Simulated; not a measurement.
Results of a calculation; reference values are marked as such.
Problem. Ra85+, 3 electrons, occupied as [He] 2s1. Level of theory: non-relativistic Kohn-Sham, TPSS, spin-polarised, spherical densities, point nucleus; open shells are filled with parallel spins first (spin-orbit coupling, left out, can overturn this in heavy ions); meta-GGA in the generalised Kohn-Sham scheme; relativity is left out, which matters for an element this heavy (a radial shooting solver on a logarithmic mesh with Libxc functionals). Some entries of the table are withheld. Estimate them.

| orbital | occ. | eigenvalue (Ry) | <r> (bohr) | <r^2> (bohr^2) |
|---|---|---|---|---|
| 1s up | 1 | -7561.944 | (1) | (2) |
| 1s down | 1 | -7560.180 | (3) | (4) |
| 2s up | 1 | -1857.378 | 0.06914 | 0.005577 |

Solution. 
(1) 1s up <r> (bohr): 0.01713
(2) 1s up <r^2> (bohr^2): 0.0003914
(3) 1s down <r> (bohr): 0.01713
(4) 1s down <r^2> (bohr^2): 0.0003914

The calculation behind this needed 0.07 s on one thread (processor not recorded).
